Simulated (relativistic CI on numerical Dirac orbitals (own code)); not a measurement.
Radial parameters of Cf⁷⁴⁺

Calculated at this level of theory: Dirac-Coulomb-Breit CI, separate exchange-only KLI orbitals for each configuration, model QED, unscaled Slater integrals (own radial code, finite nucleus).

Slater integrals F^k, G^k are unscaled and averaged over j, outside the closed core [Ne]; ζ comes from projecting the Hamiltonian with its Breit term on Σ l·s of the shell.

- 3s²3p⁶3d⁶: F^2(3d,3d) = 845900, F^4(3d,3d) = 546360, ζ(3d) = 856480 cm⁻¹; <r>(3d) = 0.1206, <r^2>(3d) = 0.01686 (bohr units).
- 3s²3p⁵3d⁷: ζ(3p) = 7.1762e+06, F^2(3d,3d) = 845180, F^4(3d,3d) = 545870, F^2(3p,3d) = 736940, G^1(3p,3d) = 785030, G^3(3p,3d) = 522110, ζ(3d) = 852070 cm⁻¹; <r>(3p) = 0.1321, <r^2>(3p) = 0.02039, <r>(3d) = 0.1207, <r^2>(3d) = 0.01689 (bohr units).
- 3s²3p⁴3d⁸: F^2(3p,3p) = 723690, ζ(3p) = 7.1754e+06, F^2(3d,3d) = 844440, F^4(3d,3d) = 545360, F^2(3p,3d) = 736610, G^1(3p,3d) = 785090, G^3(3p,3d) = 522030, ζ(3d) = 847680 cm⁻¹; <r>(3p) = 0.1321, <r^2>(3p) = 0.02041, <r>(3d) = 0.1208, <r^2>(3d) = 0.01692 (bohr units).

(1) Give the Racah parameters of the d shell in 3s²3p⁶3d⁶.

Averages of the first 10 configurations, taken without configuration mixing, which lowers the lowest level and can move excited configurations by several eV; other configurations of the list can lie among them:

```
Configuration  Parity  States  Average energy above the lowest level (eV)
    3s²3p⁶3d⁶    even     210                                       438.5
    3s²3p⁵3d⁷     odd     720                                      1544.9
    3s²3p⁴3d⁸    even     675                                      2663.3
     3s3p⁶3d⁷    even     240                                      2807.9
       3p⁶3d⁸    even      45                                      5193.4
     3s3p⁵3d⁸     odd     540                                      3911.8
  3s²3p⁶3d⁵4s    even     504                                      3920.6
  3s²3p⁶3d⁵4p     odd    1512                                      4404.5
  3s²3p⁴3d⁷4s    even    3600                                      6119.4
  3s²3p⁶3d⁵4d    even    2520                                      4836.1
```

Results:

(1) B = F²/49 − 5F⁴/441 = 11069 cm⁻¹ and C = 35F⁴/441 = 43362 cm⁻¹.

The calculation behind this took 2.2 s of wall time on one thread (processor not recorded).
